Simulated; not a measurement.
The americium ion Am36+, configuration [Kr] 4d10 4f13.

Method: Dirac Kohn-Sham, exchange-only PBE, spin-unpolarised, spherical densities, finite nucleus; open shells fill j = l - 1/2 first; Fermi nuclear charge, rms radius 5.9048 fm; computed with a radial shooting solver on a logarithmic mesh with Libxc functionals.

Energy parts (eV):
part                   energy
total              -811959.37
kinetic            1013846.13
electron-nucleus  -2039795.38
Hartree             226429.10
exchange            -12439.21

Orbitals (lengths in bohr, moments of r in powers of bohr; <r^-3> diverges for s and p1/2):
orbital  occ.  eigenvalue (eV)      <r>  <r^-3>
1s1/2       2        -126301.4  0.01302       -
2s1/2       2        -24849.74  0.05377       -
2p1/2       2        -24064.24  0.04331       -
2p3/2       4        -19564.87  0.05394   39780
3s1/2       2        -7198.837   0.1399       -
3p1/2       2        -6835.068   0.1311       -
3p3/2       4        -5784.760   0.1501   10060
3d3/2       4        -5205.934   0.1290    1799
3d5/2       6        -4996.004   0.1346    1358
4s1/2       2        -2681.674   0.2997       -
4p1/2       2        -2514.297   0.2967       -
4p3/2       4        -2225.375   0.3312    2827
4d3/2       4        -1958.261   0.3240   484.0
4d5/2       6        -1904.222   0.3338   356.8
4f5/2       6        -1555.567   0.3132   92.75
4f7/2       7        -1540.388   0.3177   86.69

The highest occupied level is 4f7/2 at -1540.4 eV. Summed over all electrons, <r^2> = 4.061 bohr^2, which gives a Langevin (diamagnetic) susceptibility term of -3.22 x 10^-6 cm^3/mol. The density falls to 0.001 e/bohr^3 at r = 1.04 bohr.

Cost: the run behind this took 0.11 s of wall time on one thread (processor not recorded).
